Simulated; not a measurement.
All-electron atom: the mendelevium ion Md3+ in [Rn] 5f10.5 6d1 7s0.5 (fractional occupations, a model configuration).

All-electron calculation, Dirac Kohn-Sham, PBEsol, spin-unpolarised, spherical densities, point nucleus; open shells fill j = l - 1/2 first. Program: a radial shooting solver on a logarithmic mesh with Libxc functionals.

Energy parts (eV):
part                       energy
total                  -975454.72
kinetic                1275328.96
electron-nucleus      -2590305.58
Hartree                 354834.58
exchange-correlation    -15312.67

Orbitals (lengths in bohr, moments of r in powers of bohr; r(max) is where P^2 peaks; r(90%) holds 90 % of the orbital's charge):
| orbital | occ. | eigenvalue (eV) | <r^2> | r(90%) | r(max) | <r^4> |
|---|---|---|---|---|---|---|
| 1s1/2 | 2 | -146237.0 | 0.0001978 | 0.0221 | 0.006742 | 1.162e-07 |
| 2s1/2 | 2 | -28362.30 | 0.002869 | 0.0775 | 0.04173 | 0.00001498 |
| 2p1/2 | 2 | -27411.19 | 0.001933 | 0.0665 | 0.02890 | 8.318e-06 |
| 2p3/2 | 4 | -21244.39 | 0.003090 | 0.0819 | 0.03910 | 0.00001882 |
| 3s1/2 | 2 | -7392.744 | 0.01868 | 0.188 | 0.1186 | 0.0005332 |
| 3p1/2 | 2 | -6964.163 | 0.01663 | 0.181 | 0.1092 | 0.0004449 |
| 3p3/2 | 4 | -5508.555 | 0.02265 | 0.209 | 0.1292 | 0.0008037 |
| 3d3/2 | 4 | -4863.132 | 0.01679 | 0.186 | 0.09856 | 0.0004960 |
| 3d5/2 | 6 | -4586.287 | 0.01836 | 0.194 | 0.1037 | 0.0005827 |
| 4s1/2 | 2 | -2009.550 | 0.08506 | 0.393 | 0.2629 | 0.01035 |
| 4p1/2 | 2 | -1812.116 | 0.08392 | 0.393 | 0.2582 | 0.01031 |
| 4p3/2 | 4 | -1415.021 | 0.1095 | 0.448 | 0.2960 | 0.01738 |
| 4d3/2 | 4 | -1111.743 | 0.1063 | 0.449 | 0.2824 | 0.01727 |
| 4d5/2 | 6 | -1041.831 | 0.1140 | 0.464 | 0.2928 | 0.01978 |
| 4f5/2 | 6 | -642.1028 | 0.1025 | 0.456 | 0.2437 | 0.01815 |
| 4f7/2 | 8 | -622.5601 | 0.1060 | 0.463 | 0.2481 | 0.01935 |
| 5s1/2 | 2 | -494.4239 | 0.3451 | 0.783 | 0.5335 | 0.1662 |
| 5p1/2 | 2 | -412.7240 | 0.3673 | 0.812 | 0.5441 | 0.1913 |
| 5p3/2 | 4 | -308.4598 | 0.4791 | 0.928 | 0.6187 | 0.3260 |
| 5d3/2 | 4 | -190.8228 | 0.5731 | 1.03 | 0.6529 | 0.4901 |
| 5d5/2 | 6 | -175.3842 | 0.6178 | 1.07 | 0.6759 | 0.5708 |
| 5f5/2 | 6 | -44.9630 | 1.152 | 1.53 | 0.7859 | 2.515 |
| 5f7/2 | 4.5 | -42.5402 | 1.217 | 1.58 | 0.8016 | 2.832 |
| 6s1/2 | 2 | -98.4549 | 1.603 | 1.70 | 1.105 | 3.661 |
| 6p1/2 | 2 | -73.0979 | 1.945 | 1.89 | 1.189 | 5.527 |
| 6p3/2 | 4 | -55.1657 | 2.704 | 2.23 | 1.390 | 10.73 |
| 6d3/2 | 1 | -27.5025 | 5.017 | 3.11 | 1.777 | 39.67 |
| 6d5/2 | 0 | -26.0807 | 5.485 | 3.25 | 1.861 | 47.25 |
| 7s1/2 | 0.5 | -26.8168 | 8.634 | 3.94 | 2.555 | 105.0 |

The highest occupied level is 7s1/2 at -26.817 eV. The density falls to 0.001 e/bohr^3 at r = 3.77 bohr. Summed over all electrons, <r^2> = 52.69 bohr^2, which gives a Langevin (diamagnetic) susceptibility term of -41.7 x 10^-6 cm^3/mol.

Timing: the run behind this needed 0.23 s of wall time on one thread (processor not recorded).
